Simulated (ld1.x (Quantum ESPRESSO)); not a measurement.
# Transferability test, TM semilocal potential for Yb

Yb (Z = 70), norm-conserving Troullier–Martins (semilocal form), made with ld1.x (Quantum ESPRESSO) 7.5 (BLYP, scalar-relativistic). Core [Kr] 4d10 4f13, reference 5s2 5p6 5d1 6s2 6p0. Waves: 5s (bound): rc 1.35 bohr; 5d (bound): rc 3.25 bohr; 5p (bound): rc 1.70 bohr. Local part: the p channel. Core correction: Bessel-smoothed model core, default radius (core density twice the valence density).

Occupied shells without a wave of their own: 6s. They enter only through the test configuration that unscreens the potential, and ld1.x also counts them in the model core charge.

Energies are relative to the spin-unpolarised reference configuration 5s2 5p6 5d1 6s2 6p0; without spin polarisation the order of configurations can differ from experiment.

ld1.x takes every shell without a wave as core, so the model core holds the 6s electrons as well and exchange and correlation see them twice. This cancels in the reference configuration, but the file is broken for other ones, and its errors say nothing about a proper core correction.

```tsv
valence configuration	charge	ΔE all-electron (eV)	error AE − PS (meV)
5s2 5p6 5d1 6s1 6p0	+1	7.193	-209
5s2 5p6 5d1 6s0 6p0	+2	20.419	-712
5s2 5p6 5d0 6s0 6p0	+3	40.431	-1190
5s2 5p6 5d0 6s2 6p0	+1	5.268	-52
5s2 5p6 5d0 6s2 6p1	0	1.123	+22
5s2 5p6 5d1 6s1.5 6p0	+0.5	2.889	-73
5s2 5p6 5d1 6s0 6p2	0	7.012	-210
```

Levels in the configuration 5s2 5p6 5d1 6s1 6p0:

```
level  all-electron (eV)  pseudo (eV)
   5s            -65.840      -66.081
   5p            -37.510      -37.728
   5d             -7.908       -8.104
   6s            -10.095      -10.431
```

The run behind this took 2.4 s on one thread (processor not recorded).
